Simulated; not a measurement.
Results of a calculation; reference values are marked as such.
Es II, configuration [Rn] 5f9 7s1 7p2 (not the ground configuration).

Level of theory: Dirac Kohn-Sham, PBE, spin-unpolarised, spherical densities, point nucleus; open shells are shared between the two j in proportion to 2j + 1 (a radial shooting solver on a logarithmic mesh with Libxc functionals).

Energy parts (hartree):
part                       energy
total                 -34005.9532
kinetic                43769.8447
electron-nucleus      -89686.5509
Hartree                12460.2960
exchange-correlation    -549.5430

Orbitals (lengths in bohr, moments of r in powers of bohr; r(90%) holds 90 % of the orbital's charge):
| orbital | occ. | eigenvalue (hartree) | r(90%) | <r> | <r^2> | small-component weight |
|---|---|---|---|---|---|---|
| 1s1/2 | 2 | -5107.986 | 0.0227 | 0.01216 | 0.0002104 | 1.52e-01 |
| 2s1/2 | 2 | -982.1925 | 0.0800 | 0.05020 | 0.003063 | 3.64e-02 |
| 2p1/2 | 2 | -948.7136 | 0.0688 | 0.04023 | 0.002076 | 3.65e-02 |
| 2p3/2 | 4 | -744.4770 | 0.0838 | 0.05148 | 0.003234 | 2.98e-02 |
| 3s1/2 | 2 | -254.2106 | 0.194 | 0.1313 | 0.01990 | 1.26e-02 |
| 3p1/2 | 2 | -239.1047 | 0.187 | 0.1228 | 0.01775 | 1.26e-02 |
| 3p3/2 | 4 | -191.1348 | 0.214 | 0.1430 | 0.02380 | 1.06e-02 |
| 3d3/2 | 4 | -168.1559 | 0.191 | 0.1227 | 0.01768 | 1.05e-02 |
| 3d5/2 | 6 | -158.8863 | 0.198 | 0.1285 | 0.01927 | 1.00e-02 |
| 4s1/2 | 2 | -68.07316 | 0.406 | 0.2835 | 0.09092 | 4.71e-03 |
| 4p1/2 | 2 | -61.14442 | 0.407 | 0.2808 | 0.08993 | 4.60e-03 |
| 4p3/2 | 4 | -48.18056 | 0.461 | 0.3193 | 0.1158 | 3.84e-03 |
| 4d3/2 | 4 | -37.45622 | 0.463 | 0.3132 | 0.1130 | 3.63e-03 |
| 4d5/2 | 6 | -35.14644 | 0.479 | 0.3243 | 0.1209 | 3.45e-03 |
| 4f5/2 | 6 | -21.01815 | 0.473 | 0.3076 | 0.1100 | 3.11e-03 |
| 4f7/2 | 8 | -20.38068 | 0.480 | 0.3129 | 0.1137 | 3.04e-03 |
| 5s1/2 | 2 | -16.23387 | 0.814 | 0.5776 | 0.3732 | 1.62e-03 |
| 5p1/2 | 2 | -13.40413 | 0.846 | 0.5958 | 0.3988 | 1.52e-03 |
| 5p3/2 | 4 | -10.07074 | 0.960 | 0.6763 | 0.5134 | 1.24e-03 |
| 5d3/2 | 4 | -5.97620 | 1.07 | 0.7397 | 0.6210 | 1.02e-03 |
| 5d5/2 | 6 | -5.47968 | 1.11 | 0.7668 | 0.6675 | 9.61e-04 |
| 5f5/2 | 3.85714 | -0.99762 | 1.64 | 1.049 | 1.317 | 5.39e-04 |
| 5f7/2 | 5.14286 | -0.92397 | 1.69 | 1.077 | 1.392 | 5.15e-04 |
| 6s1/2 | 2 | -2.88185 | 1.77 | 1.251 | 1.745 | 4.12e-04 |
| 6p1/2 | 2 | -2.01528 | 1.97 | 1.378 | 2.130 | 3.37e-04 |
| 6p3/2 | 4 | -1.44465 | 2.32 | 1.613 | 2.921 | 2.46e-04 |
| 7s1/2 | 1 | -0.51688 | 4.44 | 3.105 | 10.76 | 6.72e-05 |
| 7p1/2 | 0.666667 | -0.34478 | 5.33 | 3.707 | 15.37 | 4.59e-05 |
| 7p3/2 | 1.33333 | -0.27898 | 6.10 | 4.260 | 20.26 | 3.56e-05 |

The highest occupied level is 7p3/2 at -7.591 eV. Summed over all electrons, <r^2> = 93.73 bohr^2, which gives a Langevin (diamagnetic) susceptibility term of -74.2 x 10^-6 cm^3/mol. The density falls to 0.001 e/bohr^3 at r = 5.31 bohr.

The calculation behind this needed 0.32 s (wall time) on one thread (processor not recorded).
